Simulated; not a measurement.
Consider the isomerisation: `CB[Se]C` → `CCB[SeH]`.

Isolated molecules relaxed with PBE0-D4/def2-TZVP; ΔE leaves out vibrations. CBS: MP2 limit from def2 TZ/QZ plus the TZ coupled-cluster correction, frozen cores. DFT in def2-TZVPP. For Se outer-core shells are correlated without core-valence functions, which leaves a few kJ/mol of doubt a bond. Scalar relativity is left out up to krypton. One conformer a species, not always the lowest.

```csv
level,ΔE (kcal/mol)
B2PLYP,2.5
PBE,2.8
r2SCAN,2.6
CCSD/def2-TZVPP,1.7
CCSD(T)/def2-TZVPP,2.1
MP2/def2-QZVPP,2.9
SCS-MP2/def2-QZVPP,2.5
HF/CBS(def2),0.9
```

Problem. What does CCSD(T)/CBS give? (Best estimate.)

Solution. The program gave: +2.1 kcal/mol. The listed levels differ from it by 0.4, 0.7, 0.5, -0.4, 0.0, 0.8, 0.4, -1.2 kcal/mol.

Largest T1 diagnostic among the species: 0.012.

In def2-TZVPP, CCSD(T) changes the Hartree–Fock value by +1.2 kcal/mol (the triples alone add +0.4 kcal/mol) and MP2 changes it by +2.0 kcal/mol.

CCSD(T)/CBS has its own doubt, a few kJ/mol and more with outer-core shells, so smaller differences from it don't rank the levels.

Wall times of runs on species here (11 atoms): PBE0-D4/def2-TZVPP single point (2 runs), 2.1 to 2.9 s each; PBE0-D4/def2-TZVP vibrational analysis, 2 min. They ran on 4 threads of Arm Neoverse V1 or Intel Xeon Platinum 8375C. The hosts were shared, and the program was a development build.
